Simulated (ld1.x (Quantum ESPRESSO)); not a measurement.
**Building the ultrasoft potential for tin (Wu–Cohen, scalar-relativistic).**

```json
{"Element": "Sn (Z = 50)", "Generator": "ld1.x (Quantum ESPRESSO) 7.5", "Type": "ultrasoft", "Functional": "Wu–Cohen", "Relativity": "scalar-relativistic", "Frozen core": "[Kr]", "Valence charge": "14", "Reference configuration": "4d10 5s1 5p3", "Partial waves": "5s (bound): rcut 1.50, rcutus 1.75 bohr; 5s channel at 2.15 Ry: rcut 1.50, rcutus 1.75 bohr; 5p (bound): rcut 2.20, rcutus 2.80 bohr; 5p channel at 0.2 Ry: rcut 2.20, rcutus 2.80 bohr; 4d (bound): rcut 0.80, rcutus 0.95 bohr; 4d channel at -1 Ry: rcut 0.80, rcutus 0.95 bohr", "Local potential": "all-electron potential smoothed inside 2.60 bohr (lloc = -2)", "Core correction": "none", "Augmentation charge": "PSQ, inside the norm-conserving radii"}
```

All-electron outer shells of the reference configuration (Wu–Cohen, scalar-relativistic, ld1.x):

```json
{"shell": "4s", "level (eV)": "-135.33", "outermost node (bohr)": "0.40", "outermost maximum (bohr)": "0.74"}
{"shell": "4p", "level (eV)": "-91.13", "outermost node (bohr)": "0.41", "outermost maximum (bohr)": "0.79"}
{"shell": "4d", "level (eV)": "-27.25", "outermost node (bohr)": "0.39", "outermost maximum (bohr)": "0.88"}
{"shell": "5s", "level (eV)": "-11.48", "outermost node (bohr)": "0.98", "outermost maximum (bohr)": "1.99"}
{"shell": "5p", "level (eV)": "-4.34", "outermost node (bohr)": "1.09", "outermost maximum (bohr)": "2.49"}
```

Task: Is a potential produced?

Result: No. ld1.x (Quantum ESPRESSO) 7.5 stopped with "run_pseudo: Errors in PS-KS equation": the pseudo-atom solver did not find the valence states with the expected number of nodes, which is the usual sign of a ghost state. Before that it printed "Warning: n=1, l=0 expected 0 nodes, found 1".

The run behind this lasted 0.78 s of wall time on one thread (processor not recorded).
